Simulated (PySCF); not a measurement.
`InChI=1S/CHFSe/c2-1-3/h1H`: shieldings with and without spin–orbit coupling

Atoms are numbered as in `[F:1][CH:2]=[Se:3]`. Each H is labelled by its parent atom.

Level of theory for the GIAO shieldings: PBE0/pcJ-1 (dyall-v2z on Se), no solvent, Gaussian nuclear model, structure from PBE0-D3(BJ)/def2-SVP (PySCF 2.14.0).

Isotropic shieldings, Schrödinger Hamiltonian:
| atoms | σ (ppm) |
| --- | --- |
| Se3 | 265 |
| F1 | 35.9 |
| C2 | -55.8 |
| H(C2) | 21.86 |

Q: Give the shieldings of the two-component calculation and the changes.

A: 
```tsv
atoms	place against the nearest atom past Zn	scalar change	spin change	σ, full (ppm)
Se3	itself	-94	+342	513
F1	2 bonds away	-1.9	+3.8	37.7
C2	bonded	-1.7	+19.2	-38.3
H(C2)	2 bonds away	-0.07	-4.29	17.50
```

Scalar change: spin-free X2C less non-relativistic. Spin change: spin–orbit X2C less spin-free X2C; at a heavy nucleus it also holds the spin-dependent field terms, which shield all compounds of the element alike (a few ppm at F already). Among H and C the largest spin change is at C2 (bonded): shielded by 19.2 ppm, so its chemical shift falls against a spin-free estimate.

Q: How much does spin–orbit coupling lower the total energy, and what happens to the HOMO–LUMO gap?

A: With screened-nuclear spin–orbit coupling the energy falls by 1.8 eV, nearly all of it in the cores of the heavy atoms; the gap stays at 4.43 eV.

Cost: 3 timed runs behind this (PBE0/pcJ-1 Se:dyall-v2z NMR shielding; inputs of 4 atoms) took 9.7 to 36 s of wall time each, on one thread of Intel Xeon Platinum 8259CL. The hosts were shared with other jobs, which can slow a run.
